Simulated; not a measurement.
Results of a calculation; reference values are marked as such.
Correlation energies from several functionals, in hartree. Species: Kr3+ [Ar] 3d10 4s2 4p3; In+ [Kr] 4d10 5s2; Nd45+ [Ne] 3s2 3p3; No2+ [Rn] 5f14; Sn2+ [Kr] 4d10 5s2. Level of theory: non-relativistic Kohn-Sham, LDA (Slater exchange, Perdew-Wang correlation), spin-polarised, spherical densities, point nucleus (a radial shooting solver on a logarithmic mesh with Libxc functionals). Every spin shell is full or empty, so the densities are truly spherical. Functionals are evaluated on that one density, not self-consistently.

functional     Kr3+      In+     Nd45+     No2+     Sn2+
PW92        -3.0854  -4.6149   -1.8404  -10.912  -4.6732
VWN5        -3.1002  -4.6351   -1.8466  -10.955  -4.6937
PZ          -3.0794  -4.6132   -1.8351  -10.926  -4.6717
Wigner      -1.6975  -2.5716  -0.75694  -5.4573  -2.5803
PBE         -1.6279  -2.5672  -0.65591  -6.5820  -2.5960
PBEsol      -1.8649  -2.9071  -0.78716  -7.3216  -2.9387
P86         -1.8541  -2.9105   -1.0425  -7.3579  -2.9427
PW91        -1.7738  -2.7745  -0.80001  -7.0381  -2.8074
AM05        -2.8538  -4.2972   -1.6766  -10.341  -4.3538
OP (B88)    -1.5620  -2.3801  -0.73033  -5.5389  -2.4050
TPSS        -1.6312  -2.5698  -0.66307  -6.5782  -2.5986
revTPSS     -1.6541  -2.6012  -0.67082  -6.6229  -2.6290
SCAN        -1.6340  -2.5704  -0.68145  -6.6455  -2.5961
r2SCAN      -1.6476  -2.5860  -0.68810  -6.6492  -2.6117
B95         -1.9794  -3.1304   -1.0524  -8.2394  -3.1786

Timing: 5 timed runs behind this took 0.08 to 0.27 s of wall time each (median 0.16 s), on one thread (processor not recorded).
